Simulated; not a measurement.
The numbers below are computed, except where a source is named.
Md III, configuration [Xe] 4f14 5d10 5f13.5 6s1.5 6p6 (fractional occupations, a model configuration). Level of theory: Dirac Kohn-Sham, PW91, spin-unpolarised, spherical densities, finite nucleus; open shells fill j = l - 1/2 first; Fermi nuclear charge, rms radius 5.89 fm (estimated from 0.836 A^(1/3) + 0.57 fm) (a radial shooting solver on a logarithmic mesh with Libxc functionals).

Normalised radial functions P(r) = r R(r) (large component), r in bohr:

```
   r/bohr * 5f5/2 (the largest magnitude, 1.05, reaches the edge; | marks zero)
0.0007693                             *
0.0008955                             *
 0.001034                             *
 0.001194                             *
 0.001391                             *
 0.001606                             *
  0.00187                             *
 0.002159                             *
 0.002513                             *
 0.002903                             *
 0.003352                             *
 0.003903                             *
 0.004507                             *
 0.005247                             *
  0.00606                             *
 0.006998                             *
 0.008147                             *
 0.009409                             *
  0.01095                             *
  0.01265                             *
  0.01461                             *
  0.01701                             *
  0.01964                             *
  0.02287                             *
  0.02641                             *
  0.03074                             *
  0.03551                             |*
    0.041                             |*
  0.04774                             |*
  0.05513                             | *
  0.06418                             |  *
  0.07412                             |   *
   0.0856                             |    *
  0.09965                             |      *
   0.1151                             |        *
    0.134                             |          *
   0.1547                             |            *
   0.1801                             |             *
    0.208                             |             *
   0.2402                             |            *
   0.2797                             |         *
    0.323                             |    *
    0.376                           * |
   0.4343                    *        |
   0.5015             *               |
   0.5839       *                     |
   0.6743   *                         |
    0.785  *                          |
   0.9066   *                         |
    1.047     *                       |
    1.219        *                    |
    1.408            *                |
    1.639                *            |
    1.893                   *         |
    2.203                      *      |
    2.544                        *    |
    2.939                          *  |
    3.421                           * |
    3.951                            *|
    4.599                            *|
    5.312                             *
```

5f5/2: eigenvalue -21.187 eV, 1 radial node at r = 0.361 bohr, <r> = 1.06 bohr, 90 % of the charge inside 1.72 bohr.

The run behind this took 0.27 s of wall time on one thread (processor not recorded).
